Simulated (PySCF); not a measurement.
Match the calculated data to a structure.

* Rotational structure: rotational constants A, B, C: 2.202, 1.910, 1.363 GHz [PBE0-D3(BJ)/def2-SVP]
* Polarisability: 97.4 au [CAM-B3LYP/def2-SVPD]
* Dipole: 2.82 D [CAM-B3LYP/def2-SVPD]
* UV, first state: lowest singlet excitation: 4.20 eV (295 nm, f = 0.006) [TDDFT CAM-B3LYP/def2-SVPD]
* UV, strongest line: among the 6 lowest singlet transitions: S6 at 6.55 eV (189 nm, f = 0.040) [TDDFT CAM-B3LYP/def2-SVPD]

The electronic properties come from PySCF, for the isolated species, density fitting. Levels stand in brackets. Isolated species at its PBE0-D3(BJ)/def2-SVP geometry (one conformer only).

Question: Which candidate is it?
A. `C[C@@H]1CCCSS1`
B. `SC1CCCC1`
C. `CCSC1CC1`
D. `C[C@@H]1CCCS1`

Answer: A. It is `C[C@@H]1CCCSS1`. Numbering: `[CH3:1][C@@H:2]1[CH2:3][CH2:4][CH2:5][S:6][S:7]1`. Its formula, C5H10S2, gives 1 degree of unsaturation: 1 ring and 0 π bonds in the structure found. The optimised geometry has point group C1 and is an asymmetric top.

The others, at the same levels:
- `C[C@@H]1CCCS1` fails: its computed lowest singlet excitation is 5.17 eV (240 nm, f = 0.000) (against 4.20 eV), static isotropic polarisability is 78.8 au (against 97.4 au) and rotational constant A is 4.212 GHz (against 2.202 GHz).
- `SC1CCCC1` fails: its computed lowest singlet excitation is 5.57 eV (222 nm, f = 0.007) (against 4.20 eV), static isotropic polarisability is 77.6 au (against 97.4 au) and rotational constant A is 4.597 GHz (against 2.202 GHz).
- `CCSC1CC1` fails: its computed lowest singlet excitation is 5.63 eV (220 nm, f = 0.002) (against 4.20 eV), static isotropic polarisability is 80.4 au (against 97.4 au) and rotational constant A is 5.477 GHz (against 2.202 GHz).

Each candidate is one conformer, not necessarily the lowest. The conformers computed, where there is a choice (atom-mapped SMILES and torsion angles):
- `[CH3:1][CH2:2][S:3][CH:4]1[CH2:5][CH2:6]1`: C1–C2–S3–C4 68°, C2–S3–C4–C5 71°

The conformers of `C[C@@H]1CCCSS1`, `C[C@@H]1CCCS1` and `SC1CCCC1` aren't listed.

Wall time of the runs with 16 to 17 atoms in the input: PBE0-D3(BJ)/def2-SVP geometry optimisation (4 runs), 28 s to 2.2 min each; TDDFT CAM-B3LYP/def2-SVPD (4 runs), 45 to 94 s each. They ran on one thread of Arm Neoverse V1 or Intel Xeon 6975P-C (where recorded). The times give a sense of scale, and aren't a controlled comparison. Some hosts were shared with other jobs, which can slow a run.
